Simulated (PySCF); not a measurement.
Changes within a family of molecules, several properties at once.

PySCF, B3LYP/def2-SVPD, density fitting, gas phase; each molecule at its own PBE0-D3(BJ)/def2-SVP geometry, one conformer. Singlet excitations by full TDDFT with frozen cores and triplets by Tamm–Dancoff TDDFT. 

Reference: `C#CB(C)C`, with HOMO energy -7.55 eV, LUMO energy -1.66 eV, lowest singlet excitation 4.42 eV, lowest triplet excitation 4.11 eV, mean polarisability 63.7 au and dipole moment 0.06 D.

Changes against it:

```csv
molecule,Δ HOMO energy (eV),Δ LUMO energy (eV),Δ lowest singlet excitation (eV),Δ lowest triplet excitation (eV),Δ mean polarisability (au),Δ dipole moment (D)
CB(C)C(C)C,-0.09,+1.20,+1.38,+1.23,+14.0,+0.05
CCB(C)C,-0.34,+1.16,+1.57,+1.41,+2.1,-0.04
C=CB(C)C,-0.27,+0.05,+0.98,-0.31,+2.6,+0.34
COB(C)C,-0.32,+1.79,+2.36,+2.24,-6.0,+1.29
CB(C)N(C)C,+0.83,+1.82,+1.55,+1.31,+11.5,+1.19
CSB(C)C,+0.50,+1.21,+1.63,+0.67,+11.5,+1.42
CB(C)C#N,-1.48,-0.73,+0.72,+0.68,-8.5,+3.66
CB(C)Cl,-0.56,+0.68,+1.30,+1.31,-9.1,+1.60
CB(C)OC(C)C,-0.23,+1.78,+2.34,+2.22,+18.3,+1.36
```

Rows whose labels were lost:

```tsv
row	Δ HOMO energy (eV)	Δ LUMO energy (eV)	Δ lowest singlet excitation (eV)	Δ lowest triplet excitation (eV)	Δ mean polarisability (au)	Δ dipole moment (D)
P	+0.52	-0.31	-0.61	-0.50	+24.5	+2.21
Q	-0.33	+1.20	+1.60	+1.43	+14.9	0.00
R	-0.30	+0.33	+0.66	+0.74	-0.4	+2.30
```

Problem. Which row belongs to which of `CCCB(C)C`, `CB(C)N=C=S` and `CB(C)N=C=O`?

Solution. P = `CB(C)N=C=S`, Q = `CCCB(C)C` and R = `CB(C)N=C=O`. P and Q are told apart most clearly by the lowest singlet excitation (-0.61 against +1.60 eV); P and R are told apart most clearly by the mean polarisability (+24.5 against -0.4 au); Q and R are told apart most clearly by the dipole moment (0.00 against +2.30 D); Q comes close to the labelled row of `CB(C)C(C)C` in every column.

Problem. Which row has the smallest HOMO–LUMO gap and which the largest, and does the HOMO or the LUMO shift more there?

Solution. Smallest, counted from the reference: P, -0.83 eV (HOMO +0.52, LUMO -0.31), the larger shift being that of the HOMO. Largest: `COB(C)C`, +2.11 eV (HOMO -0.32, LUMO +1.79), the larger shift being that of the LUMO.

Problem. Fit a straight line for the change of the lowest singlet excitation against that of the lowest triplet excitation over the labelled rows, and test it on P, Q and R.

Solution. Over the 9 labelled rows the slope is 0.571 eV/eV, the intercept +0.85 eV, r = 0.83 and the standard error 0.33 eV. P: predicted +0.57, computed -0.61 eV; Q: predicted +1.67, computed +1.60 eV; R: predicted +1.28, computed +0.66 eV. The mean miss is 0.62 eV, against 1 eV for guessing the labelled rows' mean: the line helps only a little.

Run times: 13 timed runs behind this (TDDFT B3LYP/def2-SVPD; inputs of 10 to 20 atoms) took 12 to 98 s of wall time each (median 29 s), on one thread of various Arm Neoverse and Intel Xeon processors. The hosts were shared with other jobs, which can slow a run.
